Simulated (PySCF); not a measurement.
Geometry:
| atom | x (Å) | y (Å) | z (Å) |
| --- | --- | --- | --- |
| C1 | 2.844 | 0.437 | 0.475 |
| C2 | 1.653 | -0.114 | 0.370 |
| O3 | 0.970 | -0.131 | -0.836 |
| C4 | -0.322 | -0.495 | -0.787 |
| F5 | -0.705 | -0.834 | -2.031 |
| O6 | -1.108 | 0.613 | -0.365 |
| C7 | -2.322 | 0.358 | 0.113 |
| F8 | -2.893 | 1.490 | 0.483 |
| F9 | -2.285 | -0.442 | 1.197 |
| F10 | -3.137 | -0.249 | -0.749 |
| H11 | 3.314 | 0.911 | -0.367 |
| H12 | 3.372 | 0.419 | 1.409 |
| H13 | 1.141 | -0.597 | 1.194 |
| H14 | -0.522 | -1.364 | -0.128 |

Computational details: coordinates at the GFN2-xTB level, shielding tensors at PBE0/pcSseg-1 (GIAO), in PySCF (non-relativistic, averaged over atoms made equivalent by symmetry, fast rotation or ring inversion, no solvent model, one conformer).

Question: Predict the 2D correlation tables (HSQC, COSY, HMBC).

Answer: 

HSQC (one-bond C–H):
```
        δH          δC
6.51 (H14)  119.2 (C4)
6.41 (H13)  152.1 (C2)
5.27 (H11)  103.5 (C1)
4.90 (H12)  103.5 (C1)
```

COSY cross peaks (H two or three bonds apart, from the bond graph; peaks can be absent where the dihedral angle is near 90°):
```
        δH          δH
6.41 (H13)  5.27 (H11)
6.41 (H13)  4.90 (H12)
5.27 (H11)  4.90 (H12)
```

HMBC (two and three bonds, from the bond graph):
```
        δH                      δC
6.51 (H14)  152.1 (C2), 128.9 (C7)
6.41 (H13)  119.2 (C4), 103.5 (C1)
5.27 (H11)              152.1 (C2)
4.90 (H12)              152.1 (C2)
```

Referencing at the same level of theory: $^{1}$H (σ = 31.72 ppm), $^{13}$C (σ = 186.93 ppm) vs TMS.

Short H···H contacts in this conformer between protons four or more bonds apart (candidates for NOE cross peaks, intensity ∝ r⁻⁶): H13···H14 2.26 Å.

Shifts are as computed. Against solution values, carbons near 30 ppm lie about +3 ppm off and those near 130 ppm about +5 ppm. Of 1309 compounds with measured shifts, 239 miss one by over three times the rms of a fit or turn the order of signals round; such compounds aren't used in these exercises.

Timing: the PBE0/pcSseg-1 NMR shielding run behind this (14 atoms in its input) took 49 s on one thread of Arm Neoverse N1, with a peak memory of 0.83 GiB. The host was shared with other jobs, which can slow a run.
